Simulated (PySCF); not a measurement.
# C6H12F: g tensor and hyperfine couplings

C₆H₁₂F (doublet state).
Structure used (GFN2-xTB), in Å, numbered top down from 1:
```
atom  x, y, z in Å
C1    -1.2651   -1.5535   -0.3679
C2    -1.3786   -0.1022    0.0769
C3    -0.0362    0.6585   -0.0582
C4    -0.2643    2.1409    0.2693
C5     0.9862    0.0798    0.8376
C6     2.0979   -0.7594    0.3681
F7     2.0512   -2.0398    0.9311
H8    -0.5436   -2.0876    0.2449
H9    -0.9465   -1.6128   -1.4067
H10   -2.2278   -2.0518   -0.2774
H11   -2.1280    0.4106   -0.5299
H12   -1.7020   -0.0614    1.1184
H13    0.2975    0.5710   -1.0981
H14   -1.0139    2.5631   -0.3956
H15   -0.6079    2.2523    1.2946
H16    0.6599    2.7012    0.1514
H17    0.8498    0.1727    1.9025
H18    3.0792   -0.3666    0.6779
H19    2.0826   -0.9056   -0.7162
```

The hyperfine couplings belong to this conformer and change with its torsions.

The species is `FC[CH][C@@H](CC)C` [radical].

Theory: UKS B3LYP, pcH-1 on C F H, non-relativistic, mean-field spin-orbit, GIAO in PySCF. Geometry: GFN2-xTB, one conformer, isolated molecule. The geometry wasn't refined by DFT: couplings that depend on bond lengths, twists or pyramidal angles can differ widely from those at the functional's own minimum. Stability of the SCF solution: not tested.

* g1, g2, g3: 2.00192, 2.00220, 2.00265
* g_iso: 2.00226
* Form of g: rhombic: the two nearest values differ by 38 % of g3 − g1
* ⟨S²⟩: 0.7537 (exact 0.7500)
* α and β electrons: 29, 28
* Total energy: -335.67918 Eh

Hyperfine couplings atom by atom, in MHz; T1 to T3 are the principal values of the dipolar part; ρ(0) is the spin density at the nucleus:

```csv
atom,isotope,a_iso,T1,T2,T3,Mulliken spin population,ρ(0) (bohr⁻³)
C1,13C,2.3,-1.2,-0.1,1.3,0.00,0.0020
C2,13C,62.1,-5.8,-5.5,11.3,0.05,0.0552
C3,13C,-28.2,-2.3,0.3,2.0,-0.08,-0.0251
C4,13C,44.0,-3.5,-3.4,6.9,0.02,0.0391
C5,13C,89.0,-79.3,-78.4,157.7,1.01,0.0792
C6,13C,-21.1,-3.1,0.3,2.7,-0.05,-0.0188
F7,19F,268.8,-92.5,-84.1,176.5,0.03,0.0639
H8,1H,-0.1,-5.0,-2.9,7.9,0.00,0.0000
H9,1H,0.8,-2.0,-1.5,3.5,0.00,0.0002
H10,1H,-0.7,-1.7,-0.9,2.6,0.00,-0.0002
H11,1H,12.4,-3.6,-1.4,5.1,0.01,0.0028
H12,1H,-3.5,-4.9,-2.2,7.1,0.00,-0.0008
H13,1H,6.6,-5.1,-4.0,9.2,0.00,0.0015
H14,1H,11.4,-2.6,-1.6,4.2,0.01,0.0025
H15,1H,-1.9,-3.7,-2.7,6.4,0.00,-0.0004
H16,1H,-2.4,-5.1,-2.3,7.3,0.00,-0.0005
H17,1H,-60.1,-37.1,-1.2,38.3,-0.04,-0.0134
H18,1H,87.1,-7.3,-1.8,9.1,0.03,0.0195
H19,1H,8.0,-5.8,-4.1,9.9,0.00,0.0018
```

The Mulliken spin populations are largest on C5 (+1.01) and C3 (-0.08). C5 is the only atom above +0.15. The positive populations add up to 1.17 and the negative ones to -0.17, together 2S = 1. The angles at C5 add up to 359.6°, so it is planar; its axial dipolar tensor and the negative coupling of its proton fit spin in a p orbital normal to that plane.

Axes: g3 points within 13° of the C5–C6 bond.

Under fast tumbling the dipolar parts average out, and these isotropic splittings remain (the largest six): 1 × 19F (F7, I = 1/2, 2 lines) with 9.59 mT, 1 × 1H (H18, I = 1/2, 2 lines) with 3.11 mT, 1 × 1H (H17, I = 1/2, 2 lines) with 2.14 mT, 1 × 1H (H11, I = 1/2, 2 lines) with 0.44 mT, 1 × 1H (H19, I = 1/2, 2 lines) with 0.29 mT and 1 × 1H (H13, I = 1/2, 2 lines) with 0.23 mT.

Class means assume fast exchange of nuclei equivalent by connectivity; if that motion is slow, each nucleus keeps its own coupling. The three 1H nuclei of mean +2.3 MHz run from -2.4 to 11.4 MHz in the frozen geometry.

The 13C coupling of C5 (89.0 MHz) shows only in satellite lines or after enrichment, since that isotope makes up about 1.07 % of natural carbon.

Examples of negative spin density at the nucleus (bohr⁻³): C3 (-0.0251), C6 (-0.0188) and H17 (-0.0134).

The run took 68 s (grids of density and orbitals included) on one thread of an Arm Neoverse V2, no GPU, shared host, and the process peaked at 1.0 GiB of memory.
